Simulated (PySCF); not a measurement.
C6H10F2.
Numbering: `[CH2:1]=[CH:2][CH2:3][C@@H:4]([F:5])[C@@H:6]([CH3:7])[F:8]` (hydrogens: H9, H10 on C1; H11 on C2; H12, H13 on C3; H14 on C4; H15 on C6; H16, H17, H18 on C7)

Cartesian coordinates in Å at the GFN2-xTB level; atoms count from 1:
```xyz
18
C6H10F2 angstrom
C      3.1687   -0.3989    0.6629
C      2.2007    0.4043    0.2660
C      0.9907   -0.0460   -0.4910
C     -0.2865    0.2315    0.3054
F     -0.4395    1.5945    0.4567
C     -1.5400   -0.3546   -0.3603
C     -2.8278    0.1281    0.2875
F     -1.5517   -0.0167   -1.7000
H      4.0209   -0.0359    1.2111
H      3.1558   -1.4552    0.4468
H      2.2293    1.4608    0.4943
H      0.9202    0.4973   -1.4367
H      1.0464   -1.1145   -0.7022
H     -0.2098   -0.1747    1.3229
H     -1.4679   -1.4504   -0.3336
H     -2.8751   -0.2197    1.3155
H     -2.8622    1.2147    0.2744
H     -3.6810   -0.2584   -0.2641
```

The closed-shell SCF was solved with PySCF and density fitting under several settings on one GFN2-xTB geometry (grid level 2 and gas phase unless stated).

| settings | basis functions | SCF cycles | E (Eh) | HOMO (eV) | LUMO (eV) | dipole (D) |
| --- | --- | --- | --- | --- | --- | --- |
| B97-2/pcSseg-0 | 92 | 14 | -433.1872 | -7.48 | 0.36 | 2.61 |
| PBE0/6-31G | 92 | 14 | -433.7378 | -7.41 | 0.72 | 2.42 |

Question: Estimate the row for these settings: X3LYP/pcSseg-1, grid level 3, start guess sap.

Answer: 
| settings | basis functions | SCF cycles | E (Eh) | HOMO (eV) | LUMO (eV) | dipole (D) |
| --- | --- | --- | --- | --- | --- | --- |
| X3LYP/pcSseg-1, grid level 3, start guess sap | 186 | 16 | -434.1071 | -7.42 | 0.18 | 2.25 |

Question: Over all rows, what range does the HOMO–LUMO gap span?

Answer: From 7.60 eV (X3LYP/pcSseg-1, grid level 3, start guess sap) to 8.13 eV (PBE0/6-31G). The functional of the narrowest has 22 % exact exchange, that of the widest 25 % exact exchange.

Whole jobs, the steps after the SCF included, on one thread, AMD EPYC 9R45 (x86_64), shared host:

```csv
settings,work after the SCF,wall time,peak memory
B97-2/pcSseg-0,"25 singlets by full TDDFT, polarisability",9.1 s,0.60 GiB
PBE0/6-31G,"shieldings, charges and field gradients",5.8 s,0.57 GiB
"X3LYP/pcSseg-1, grid level 3, start guess sap","spin–spin couplings from 18 perturbed nuclei, spin–dipole term for 2 of them",30 s,0.92 GiB
```

Cycle counts include a coarse-grid stage where the run had one.

One conformer stands for the species.
